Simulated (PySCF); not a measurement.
## Property card for `[O+]#[C-]->[Ru+2](<-[C-]#[O+])(<-[C-]#[O+])(<-[C-]#[O+])(<-[C-]#[O+])<-[C-]#[O+]` ([Ru(CO)6]2+)

Compound: [Ru(CO)6]2+, C6O6Ru (charge +2 and singlet state).
Bonds: Ru1–C2, Ru1–C4, Ru1–C6, Ru1–C8, Ru1–C10, Ru1–C12, C2–O3, C4–O5, C6–O7, C8–O9, C10–O11, C12–O13.

PBE0-D3(BJ)/def2-SVP geometry optimisation, gas phase, def2 core potentials past Kr (PySCF):

```yaml
Point_group: Oh
Rotational_constants_A_B_C: 0.613, 0.613, 0.613 GHz
```

From B3LYP/pcSseg-1 (def2-TZVP on Ru) ground state and GIAO shieldings (PySCF):

```yaml
HOMO_energy: -19.37 eV
LUMO_energy: -11.59 eV
HOMO–LUMO_gap: 7.78 eV
13C_chemical_shifts_computed_TMS_as_zero_by_class: 187.8 (C2/C4/C6/C8/C10/C12) ppm
```

Monoisotopic mass to charge of the ion (most abundant isotopes, electron mass counted): 134.9364.

With B = h/(8π²I), that is 505.379 GHz u Å² over I, the principal moments of inertia are 823.9, 824.4 and 824.7 u Å² (most abundant isotopes). The rotational constants are those of a spherical top.

The ion is multiply charged and computed without counter-ions or solvent. Atoms past krypton carry effective core potentials; spin–orbit coupling is left out. Atoms bound to Ru lack the heavy atom's spin–orbit term in their shielding, so their NMR values are less reliable.

Wall time of the runs with 13 atoms in the input: B3LYP/pcSseg-1 Ru:def2-TZVP NMR shielding, 1.9 min; PBE0-D3(BJ)/def2-SVP geometry optimisation, 9.1 min. They ran on one thread of AMD EPYC. This isn't a like-for-like benchmark. The hosts were shared with other jobs, which can slow a run.
